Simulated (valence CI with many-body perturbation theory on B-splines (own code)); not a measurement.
Hyperfine factors and g values of Fm60+

Calculated by configuration interaction combined with many-body perturbation theory (CI+MBPT): four valence electrons over a frozen Dirac-Fock core [Kr], a basis of 9 s, 9 p, 10 d, 8 f, 5 g, 3 h, 1 i functions for each j, with the one-electron correlation potential Σ1, the two-electron term Σ2, the three-electron term Σ3, Breit, model QED; selected CI, second order for the rest (own B-spline code, finite nucleus).

The last digits are not significant, and no measured levels were compared; by estimate large intervals hold to a few tenths of a per cent, small ones and those within an open d or f shell to about a per cent. The list stops below the first excitations out of the core. Only levels of the ground parity were solved; by the run's estimate the other parity begins above the list, which can be wrong where configurations are misplaced.

A/g_I is the dipole constant over the nuclear g factor μ/I (μ in nuclear magnetons, uniformly magnetised nucleus), B/Q the quadrupole constant per barn. Both hold the static response of the core; the bare values leave it out. Large factors of s and p1/2 electrons are usually good to 5 to 10 %; those of open d and f shells near neutrality can be off by tens of per cent, and small factors of p3/2, d and f electrons come from cancelling terms and can be off by a factor of two or in sign, in half-filled shells by more. B is blank for J = 1/2, where it vanishes, and for nearly pure S terms. Energies count from the lowest level. Levels with J = 0 are left out.

Levels are named by their leading jj configuration (3d3/2^4 stands for four electrons in 3d with j = 3/2), which in mixed levels can hold well under half, so a name can repeat and another be missing. Letters in brackets count levels of one name in rising energy.

```
                    Level  E (cm⁻¹)      g  A/g_I (MHz)  A/g_I bare  B/Q (MHz/b)  B/Q bare
      (4d3/2^3 4d5/2) J=1    676180  1.492       -12800       -9430        15400     14700
      (4d3/2^3 4d5/2) J=4    737060  1.049        56400       56700         -191     -1050
      (4d3/2^3 4d5/2) J=2    754910  1.168        38100       39200        68900     66700
      (4d3/2^3 4d5/2) J=3    768540  1.088        51000       51600        54400     52400
(4d3/2^2 4d5/2^2) J=2 [a]   1391700  1.348         5800        8100        29900     28900
(4d3/2^2 4d5/2^2) J=4 [a]   1412400  1.130        44200       45000       -27900    -27600
(4d3/2^2 4d5/2^2) J=3 [a]   1419500  1.195        32700       34000        10300      9890
    (4d3/2^2 4d5/2^2) J=5   1438700  1.082        50200       50600        47100     45200
    (4d3/2^2 4d5/2^2) J=6   1455900  1.062        54100       54400        61100     58700
    (4d3/2^2 4d5/2^2) J=1   1464100  1.021        63100       63200        11900     11400
(4d3/2^2 4d5/2^2) J=3 [b]   1474400  1.037        59600       59800         8580      8270
(4d3/2^2 4d5/2^2) J=4 [b]   1482900  1.031        58000       58100        -8540     -7920
(4d3/2^2 4d5/2^2) J=2 [b]   1489900  1.062        53700       54000        32700     31600
(4d3/2^2 4d5/2^2) J=2 [c]   1550000  0.954        72600       72100       -10400    -10300
(4d3/2^2 4d5/2^2) J=4 [c]   1573900  1.167        38200       39300        89500     86400
(4d3/2^2 4d5/2^2) J=2 [d]   1638600  1.076        53400       53900       -44300    -42600
```

Cost: the run behind this needed 1.9 min (wall time) on one thread of Arm Neoverse V1. The host was shared with other jobs.
